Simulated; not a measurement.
Input (B3LYP-D3(BJ)/def2-TZVP):

Input:
```yaml
crystal:
  periodic: [false, false, false]
  atoms:
    - {symbol: C, position_ang: [-1.94066977, -0.20121438, -0.31648920]}
    - {symbol: C, position_ang: [-0.62923603, -0.04730212, 0.46914420]}
    - {symbol: C, position_ang: [0.51162928, 0.04847064, -0.49660367]}
    - {symbol: O, position_ang: [1.82473023, 0.25090033, 0.33402368]}
    - {symbol: H, position_ang: [-1.93813166, -1.10196070, -0.93088562]}
    - {symbol: H, position_ang: [-2.12155977, 0.66026270, -0.95969761]}
    - {symbol: H, position_ang: [-2.76997795, -0.27577569, 0.38432706]}
    - {symbol: H, position_ang: [-0.66563911, 0.85062281, 1.08836225]}
    - {symbol: H, position_ang: [-0.49501407, -0.91382610, 1.12395151]}
    - {symbol: H, position_ang: [0.50525323, 0.94365504, -1.11189190]}
    - {symbol: H, position_ang: [0.68600474, -0.84917172, -1.08515396]}
    - {symbol: H, position_ang: [2.64514613, 0.25645477, -0.19366755]}
    - {symbol: H, position_ang: [1.90573590, -0.37718851, 1.07615838]}
basis:
  gaussian:
    orbitals: def2-TZVP
hamiltonian:
  xc: b3lyp
  dispersion: d3bj
total_charge: 1
phonons: {temperatures: {t_min: 298.15, t_max: 298.15, t_step: 100}}
```

Output:

```
WARN dft: RAYON_NUM_THREADS=4 ignored (pool sized by the plan → 4); use --threads N
Functional definition: B3LYP
integrals: 0.08 GiB planned
1087 factors; their error is unknown
mean field: 0.79 GiB planned
mean field evaluation 1: about -5281.5746 eV, gradient 9.3e1 eV
mean field evaluation 2: about -5266.0379 eV, gradient 1.2e2 eV
mean field evaluation 4: about -5299.3436 eV, gradient 3.9e0 eV
mean field evaluation 8: about -5299.3754 eV, gradient 9.7e-2 eV
mean field evaluation 16: about -5299.3477 eV, gradient 7.8e-5 eV
mean field -5299.34766902 eV, -194.7474348096 hartree, gradient 1.2e-5 eV, S^2 0.000000; 0 other end points of the search recorded, 0 dependent functions left out
the calculation of the forces begins
reference -5299.34790904 eV, -194.7474436303 hartree; 17, 17 occupied and 161, 161 virtual orbitals, 1087 factors
these checks for a lower state are left out or cut short: stability, starts, cluster_reference, orbital_swaps, neighbouring_geometries, increment
integrals: 0.08 GiB planned
1087 factors; their error is unknown
mean field: 0.79 GiB planned
mean field -5299.34748069 eV, -194.7474278885 hartree, gradient 3.0e-6 eV, S^2 0.000000; 0 other end points of the search recorded, 0 dependent functions left out
the calculation of the forces begins
reference -5299.34772067 eV, -194.7474367078 hartree; 17, 17 occupied and 161, 161 virtual orbitals, 1087 factors
these checks for a lower state are left out or cut short: stability, starts, cluster_reference, orbital_swaps, neighbouring_geometries, increment
integrals: 0.08 GiB planned
1087 factors; their error is unknown
mean field: 0.79 GiB planned
mean field evaluation 32: about -5299.3476 eV, gradient 3.0e-6 eV
mean field -5299.34756609 eV, -194.7474310270 hartree, gradient 3.0e-6 eV, S^2 0.000000; 0 other end points of the search recorded, 0 dependent functions left out
the calculation of the forces begins
reference -5299.34780615 eV, -194.7474398492 hartree; 17, 17 occupied and 161, 161 virtual orbitals, 1087 factors
these checks for a lower state are left out or cut short: stability, starts, cluster_reference, orbital_swaps, neighbouring_geometries, increment
integrals: 0.08 GiB planned
1087 factors; their error is unknown
mean field: 0.78 GiB planned
mean field -5299.34749175 eV, -194.7474282950 hartree, gradient 3.0e-6 eV, S^2 0.000000; 0 other end points of the search recorded, 0 dependent functions left out
the calculation of the forces begins
reference -5299.34773177 eV, -194.7474371155 hartree; 17, 17 occupied and 161, 161 virtual orbitals, 1087 factors
these checks for a lower state are left out or cut short: stability, starts, cluster_reference, orbital_swaps, neighbouring_geometries, increment
integrals: 0.08 GiB planned
1087 factors; their error is unknown
mean field: 0.78 GiB planned
mean field -5299.34749776 eV, -194.7474285158 hartree, gradient 3.0e-6 eV, S^2 0.000000; 0 other end points of the search recorded, 0 dependent functions left out
the calculation of the forces begins
reference -5299.34773779 eV, -194.7474373369 hartree; 17, 17 occupied and 161, 161 virtual orbitals, 1087 factors
these checks for a lower state are left out or cut short: stability, starts, cluster_reference, orbital_swaps, neighbouring_geometries, increment
integrals: 0.08 GiB planned
1087 factors; their error is unknown
mean field: 0.79 GiB planned
mean field -5299.34750258 eV, -194.7474286932 hartree, gradient 3.0e-6 eV, S^2 0.000000; 0 other end points of the search recorded, 0 dependent functions left out
the calculation of the forces begins
reference -5299.34774268 eV, -194.7474375164 hartree; 17, 17 occupied and 161, 161 virtual orbitals, 1087 factors
these checks for a lower state are left out or cut short: stability, starts, cluster_reference, orbital_swaps, neighbouring_geometries, increment
[...]
mean field -5299.34760833 eV, -194.7474325794 hartree, gradient 3.0e-6 eV, S^2 0.000000; 0 other end points of the search recorded, 0 dependent functions left out
the calculation of the forces begins
reference -5299.34784838 eV, -194.7474414008 hartree; 17, 17 occupied and 161, 161 virtual orbitals, 1087 factors
these checks for a lower state are left out or cut short: stability, starts, cluster_reference, orbital_swaps, neighbouring_geometries, increment
integrals: 0.08 GiB planned
1087 factors; their error is unknown
mean field: 0.79 GiB planned
mean field evaluation 480: about -5299.3476 eV, gradient 3.0e-6 eV
mean field -5299.34764761 eV, -194.7474340230 hartree, gradient 3.0e-6 eV, S^2 0.000000; 0 other end points of the search recorded, 0 dependent functions left out
the calculation of the forces begins
reference -5299.34788762 eV, -194.7474428430 hartree; 17, 17 occupied and 161, 161 virtual orbitals, 1087 factors
these checks for a lower state are left out or cut short: stability, starts, cluster_reference, orbital_swaps, neighbouring_geometries, increment
integrals: 0.08 GiB planned
1087 factors; their error is unknown
mean field: 0.79 GiB planned
mean field -5299.34758881 eV, -194.7474318618 hartree, gradient 3.0e-6 eV, S^2 0.000000; 0 other end points of the search recorded, 0 dependent functions left out
the calculation of the forces begins
reference -5299.34782889 eV, -194.7474406848 hartree; 17, 17 occupied and 161, 161 virtual orbitals, 1087 factors
these checks for a lower state are left out or cut short: stability, starts, cluster_reference, orbital_swaps, neighbouring_geometries, increment
integrals: 0.08 GiB planned
1087 factors; their error is unknown
mean field: 0.79 GiB planned
mean field -5299.34753444 eV, -194.7474298639 hartree, gradient 3.0e-6 eV, S^2 0.000000; 0 other end points of the search recorded, 0 dependent functions left out
the calculation of the forces begins
reference -5299.34777440 eV, -194.7474386824 hartree; 17, 17 occupied and 161, 161 virtual orbitals, 1087 factors
these checks for a lower state are left out or cut short: stability, starts, cluster_reference, orbital_swaps, neighbouring_geometries, increment
integrals: 0.08 GiB planned
1087 factors; their error is unknown
mean field: 0.79 GiB planned
mean field -5299.34766604 eV, -194.7474347000 hartree, gradient 3.0e-6 eV, S^2 0.000000; 0 other end points of the search recorded, 0 dependent functions left out
the calculation of the forces begins
reference -5299.34790606 eV, -194.7474435206 hartree; 17, 17 occupied and 161, 161 virtual orbitals, 1087 factors
these checks for a lower state are left out or cut short: stability, starts, cluster_reference, orbital_swaps, neighbouring_geometries, increment
integrals: 0.08 GiB planned
1087 factors; their error is unknown
mean field: 0.79 GiB planned
mean field -5299.34765970 eV, -194.7474344672 hartree, gradient 3.0e-6 eV, S^2 0.000000; 0 other end points of the search recorded, 0 dependent functions left out
the calculation of the forces begins
reference -5299.34789973 eV, -194.7474432880 hartree; 17, 17 occupied and 161, 161 virtual orbitals, 1087 factors
these checks for a lower state are left out or cut short: stability, starts, cluster_reference, orbital_swaps, neighbouring_geometries, increment
integrals: 0.08 GiB planned
1087 factors; their error is unknown
mean field: 0.79 GiB planned
mean field evaluation 512: about -5299.3476 eV, gradient 3.4e-4 eV
mean field -5299.34761138 eV, -194.7474326914 hartree, gradient 3.0e-6 eV, S^2 0.000000; 0 other end points of the search recorded, 0 dependent functions left out
the calculation of the forces begins
reference -5299.34785138 eV, -194.7474415114 hartree; 17, 17 occupied and 161, 161 virtual orbitals, 1087 factors
these checks for a lower state are left out or cut short: stability, starts, cluster_reference, orbital_swaps, neighbouring_geometries, increment
integrals: 0.08 GiB planned
1087 factors; their error is unknown
mean field: 0.79 GiB planned
mean field -5299.34761492 eV, -194.7474328215 hartree, gradient 3.0e-6 eV, S^2 0.000000; 0 other end points of the search recorded, 0 dependent functions left out
the calculation of the forces begins
reference -5299.34785496 eV, -194.7474416429 hartree; 17, 17 occupied and 161, 161 virtual orbitals, 1087 factors
these checks for a lower state are left out or cut short: stability, starts, cluster_reference, orbital_swaps, neighbouring_geometries, increment
integrals: 0.08 GiB planned
1087 factors; their error is unknown
mean field: 0.79 GiB planned
mean field -5299.34767953 eV, -194.7474351960 hartree, gradient 3.0e-6 eV, S^2 0.000000; 0 other end points of the search recorded, 0 dependent functions left out
the calculation of the forces begins
reference -5299.34791956 eV, -194.7474440167 hartree; 17, 17 occupied and 161, 161 virtual orbitals, 1087 factors
these checks for a lower state are left out or cut short: stability, starts, cluster_reference, orbital_swaps, neighbouring_geometries, increment
integrals: 0.08 GiB planned
1087 factors; their error is unknown
mean field: 0.79 GiB planned
mean field -5299.34762180 eV, -194.7474330744 hartree, gradient 3.0e-6 eV, S^2 0.000000; 0 other end points of the search recorded, 0 dependent functions left out
the calculation of the forces begins
reference -5299.34786183 eV, -194.7474418952 hartree; 17, 17 occupied and 161, 161 virtual orbitals, 1087 factors
these checks for a lower state are left out or cut short: stability, starts, cluster_reference, orbital_swaps, neighbouring_geometries, increment
integrals: 0.08 GiB planned
1087 factors; their error is unknown
mean field: 0.79 GiB planned
mean field -5299.34760342 eV, -194.7474323990 hartree, gradient 3.0e-6 eV, S^2 0.000000; 0 other end points of the search recorded, 0 dependent functions left out
the calculation of the forces begins
reference -5299.34784344 eV, -194.7474412193 hartree; 17, 17 occupied and 161, 161 virtual orbitals, 1087 factors
these checks for a lower state are left out or cut short: stability, starts, cluster_reference, orbital_swaps, neighbouring_geometries, increment
integrals: 0.08 GiB planned
1087 factors; their error is unknown
mean field: 0.79 GiB planned
mean field evaluation 544: about -5299.3740 eV, gradient 6.0e-1 eV
mean field -5299.34761136 eV, -194.7474326906 hartree, gradient 3.0e-6 eV, S^2 0.000000; 0 other end points of the search recorded, 0 dependent functions left out
the calculation of the forces begins
reference -5299.34785140 eV, -194.7474415118 hartree; 17, 17 occupied and 161, 161 virtual orbitals, 1087 factors
these checks for a lower state are left out or cut short: stability, starts, cluster_reference, orbital_swaps, neighbouring_geometries, increment
integrals: 0.08 GiB planned
1087 factors; their error is unknown
mean field: 0.78 GiB planned
mean field -5299.34759389 eV, -194.7474320486 hartree, gradient 3.0e-6 eV, S^2 0.000000; 0 other end points of the search recorded, 0 dependent functions left out
the calculation of the forces begins
reference -5299.34783391 eV, -194.7474408690 hartree; 17, 17 occupied and 161, 161 virtual orbitals, 1087 factors
these checks for a lower state are left out or cut short: stability, starts, cluster_reference, orbital_swaps, neighbouring_geometries, increment
integrals: 0.08 GiB planned
1087 factors; their error is unknown
mean field: 0.79 GiB planned
mean field -5299.34756597 eV, -194.7474310228 hartree, gradient 3.0e-6 eV, S^2 0.000000; 0 other end points of the search recorded, 0 dependent functions left out
the calculation of the forces begins
reference -5299.34780601 eV, -194.7474398437 hartree; 17, 17 occupied and 161, 161 virtual orbitals, 1087 factors
Total energy: -5299.69544254 eV, -194.7602152508 hartree
Atom 0 at    -1.940670    -0.201214    -0.316489 Å, force     0.000094     0.000392     0.000136 eV/Å
Atom 1 at    -0.629236    -0.047302     0.469144 Å, force    -0.000310    -0.000399    -0.000286 eV/Å
Atom 2 at     0.511629     0.048471    -0.496604 Å, force     0.000653     0.000191     0.000216 eV/Å
Atom 3 at     1.824730     0.250900     0.334024 Å, force    -0.000732    -0.000628     0.000414 eV/Å
Atom 4 at    -1.938132    -1.101961    -0.930886 Å, force     0.000164     0.000015     0.000118 eV/Å
Atom 5 at    -2.121560     0.660263    -0.959698 Å, force    -0.000156    -0.000040    -0.000123 eV/Å
Atom 6 at    -2.769978    -0.275776     0.384327 Å, force     0.000018     0.000038     0.000034 eV/Å
Atom 7 at    -0.665639     0.850623     1.088362 Å, force    -0.000014     0.000127     0.000069 eV/Å
Atom 8 at    -0.495014    -0.913826     1.123952 Å, force     0.000092    -0.000014     0.000092 eV/Å
Atom 9 at     0.505253     0.943655    -1.111892 Å, force    -0.000184    -0.000015    -0.000309 eV/Å
Atom 10 at     0.686005    -0.849172    -1.085154 Å, force     0.000138     0.000061    -0.000275 eV/Å
Atom 11 at     2.645146     0.256455    -0.193668 Å, force    -0.000165     0.000140    -0.000343 eV/Å
Atom 12 at     1.905736    -0.377189     1.076158 Å, force     0.000401     0.000132     0.000258 eV/Å
Dipole moment:     1.118217    -0.128252     0.034673 e Å
Vibrations: 123.24 184.85 229.69 249.03 401.24 667.91 691.03 782.35 878.00 909.75 974.26 1013.31 1155.51 1191.99 1264.11 1327.26 1340.66 1398.15 1432.09 1493.36 1498.29 1499.94 1515.31 1644.52 3031.60 3053.91 3086.56 3106.37 3122.25 3136.46 3184.17 3629.91 3716.46 cm⁻¹, zero-point energy 3.281462 eV
```
